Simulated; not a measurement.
The numbers below are computed, except where a source is named.
Problem. These are the eigenvalues of the occupied orbitals of an atom or ion with whole-number occupations (eV). Level of theory: scalar-relativistic Kohn-Sham, LDA (Slater exchange, Perdew-Wang correlation), spin-polarised, spherical densities, finite nucleus; Fermi nuclear charge, rms radius of each element as measured or else 0.836 A^(1/3) + 0.57 fm (a radial shooting solver on a logarithmic mesh with Libxc functionals).

orbital  eigenvalue
1s        -98582.99
2s        -18040.98
2p        -15327.56
3s        -4503.382
3p        -3735.747
3d        -2997.083
4s        -1152.049
4p        -900.4642
4d        -623.3931
4f        -321.1942
5s        -304.3614
5p        -230.0342
5d        -146.8721

Which element is it, and in what charge state? The configuration may be excited. Open shells, if any, are filled with parallel spins first.

Solution. Z = 86, radon, charge +8: Rn8+ in [Xe] 4f14 5d10. The list shows which subshells hold electrons but not how many an open one holds; the 1s level, -3622.9 hartree, gives Z - s = 85.1 by -(Z - s)^2/2, which with screening and relativity narrows Z to a few neighbours, and the depths of the outer levels then fix element, charge and occupations together.

Cost: the calculation behind this took 2.9 s of wall time on one thread (processor not recorded).
